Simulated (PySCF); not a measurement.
Two species compared at the same levels of theory.

First species: C5H5Cl2F.
SMILES: `C=C/C=C(\F)C(Cl)Cl`

Second species: C₄H₉F.
Structure used (GFN2-xTB), in Å, numbered top down from 1:
```
atom  x, y, z in Å
C1     1.2604    0.0214   -0.7396
C2     0.1549   -0.0699    0.3066
C3    -0.8042   -1.2192    0.0166
C4    -0.5825    1.2548    0.4679
F5     0.7719   -0.3491    1.5318
H6     0.8329    0.2341   -1.7150
H7     1.9580    0.8131   -0.4768
H8     1.8065   -0.9178   -0.7875
H9    -1.3102   -1.0515   -0.9296
H10   -1.5459   -1.2952    0.8082
H11   -0.2570   -2.1576   -0.0340
H12    0.1193    2.0431    0.7295
H13   -1.0815    1.5176   -0.4601
H14   -1.3233    1.1757    1.2600
```

Levels: wB97X-D/def2-SVPD for dipole moment, HOMO energy, LUMO energy, HOMO–LUMO gap, static isotropic polarisability and electronic spatial extent ⟨r²⟩ about the centre of nuclear charge; TDDFT wB97X-D/def2-SVPD for lowest singlet excitation; TDA wB97X-D/def2-SVPD for lowest triplet excitation (Tamm–Dancoff). Geometries: GFN2-xTB. Each structure is a single optimised conformer of the isolated species, non-relativistic unless stated. Electronic properties by PySCF.

Dipoles, sizes and rotational constants follow the conformer. The torsions of the flexible species, by atom-mapped SMILES:
- `[CH2:1]=[CH:2]/[CH:3]=[C:4](\[F:5])[CH:6]([Cl:7])[Cl:8]`: C1–C2–C3–C4 180°, C3–C4–C6–Cl7 -61°

| property | column X | column Y |
| --- | --- | --- |
| dipole moment | 1.99 D | 1.14 D |
| HOMO energy | -11.08 eV | -8.79 eV |
| LUMO energy | 2.28 eV | -0.03 eV |
| HOMO–LUMO gap | 13.36 eV | 8.76 eV |
| lowest singlet excitation | 9.21 eV | 5.22 eV |
| lowest triplet excitation (Tamm–Dancoff) | 9.08 eV | 2.97 eV |
| static isotropic polarisability | 51.2 au | 95.8 au |
| electronic spatial extent ⟨r²⟩ about the centre of nuclear charge | 434 bohr² | 1616 bohr² |

Q: Which column belongs to which species?

A: Column X is the second species and column Y the first. The first has 13 atoms and 78 electrons, the second 14 and 42.

Q: How does each property change from the first species to the second?

A: dipole moment +0.85 D; HOMO energy -2.29 eV; LUMO energy +2.31 eV; HOMO–LUMO gap +4.60 eV; lowest singlet excitation +3.99 eV; lowest triplet excitation (Tamm–Dancoff) +6.11 eV; static isotropic polarisability -44.6 au; electronic spatial extent ⟨r²⟩ about the centre of nuclear charge -1182 bohr².

On the first: The principal polarisabilities are 77.8, 78.4 and 131.3 au; their mean is the isotropic value. The 8 singlets span 5.22 to 7.16 eV, and their oscillator strengths add up to 0.74.

On the second: The principal polarisabilities are 48.1, 52.8 and 52.8 au; their mean is the isotropic value. The vertical singlet–triplet gap S1 − T1 is 0.13 eV (TDDFT singlet less Tamm–Dancoff triplet).

Time and hardware: of two timed runs behind this (TDDFT wB97X-D/def2-SVPD; inputs of 13 to 14 atoms), the shorter needed 37 s of wall time and the longer 40 s, on one thread (processor not recorded).
